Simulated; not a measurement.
`[CH3][Al-]([CH3])([F])[NH2+][SiH3]`, 17 atoms. Total charge 0; spin multiplicity 1. All runs use 4 threads of an AMD EPYC 9R45 on a shared host. Correlated methods freeze the cores.

Problem. How many basis functions does each run have, and how long does it take? RKS PBE0-D4/def2-TZVPP energy; RKS PBE0-D4/def2-QZVPP energy; RKS ωB97M-V/def2-QZVPP energy; RKS r2SCAN-D4/def2-TZVPP energy and forces; RKS ωB97M-V/def2-SVP energy; RKS r2SCAN0-D4/def2-TZVPP energy; RKS PBE0-D4/def2-TZVP relaxation (28 steps); direct RPA on PBE orbitals/def2-TZVPP energy; RHF-CCSD(T)/def2-SVP energy; RKS PBE0-D4/def2-SVP energy; RKS ωB97X-V/def2-TZVPP energy; RHF-MP2/def2-TZVPP energy. (Best estimate.)

Solution. Computed: Other jobs shared the machine, so times are rough.

```json
{"level": "RKS PBE0-D4/def2-SVP", "job": "energy", "functions": "147", "wall time": "0.95 s", "peak host memory (GiB)": "0.79"}
{"level": "RKS PBE0-D4/def2-TZVPP", "job": "energy", "functions": "362", "wall time": "2.5 s", "peak host memory (GiB)": "1.3"}
{"level": "RKS r2SCAN-D4/def2-TZVPP", "job": "energy and forces", "functions": "362", "wall time": "3.1 s", "peak host memory (GiB)": "0.7"}
{"level": "RHF-MP2/def2-TZVPP", "job": "energy", "functions": "362", "wall time": "3.1 s", "peak host memory (GiB)": "1.3"}
{"level": "RKS ωB97M-V/def2-SVP", "job": "energy", "functions": "147", "wall time": "3.2 s", "peak host memory (GiB)": "0.79"}
{"level": "RKS r2SCAN0-D4/def2-TZVPP", "job": "energy", "functions": "362", "wall time": "3.5 s", "peak host memory (GiB)": "1.4"}
{"level": "RKS ωB97X-V/def2-TZVPP", "job": "energy", "functions": "362", "wall time": "5.5 s", "peak host memory (GiB)": "1.6"}
{"level": "direct RPA on PBE orbitals/def2-TZVPP", "job": "energy", "functions": "362", "wall time": "6.5 s", "peak host memory (GiB)": "1.3"}
{"level": "RHF-CCSD(T)/def2-SVP", "job": "energy", "functions": "147", "wall time": "7 s", "peak host memory (GiB)": "1.2"}
{"level": "RKS PBE0-D4/def2-QZVPP", "job": "energy", "functions": "698", "wall time": "9.5 s", "peak host memory (GiB)": "3.6"}
{"level": "RKS ωB97M-V/def2-QZVPP", "job": "energy", "functions": "698", "wall time": "18 s", "peak host memory (GiB)": "4.3"}
{"level": "RKS PBE0-D4/def2-TZVP", "job": "relaxation (28 steps)", "functions": "264", "wall time": "65 s", "peak host memory (GiB)": "0.95"}
```
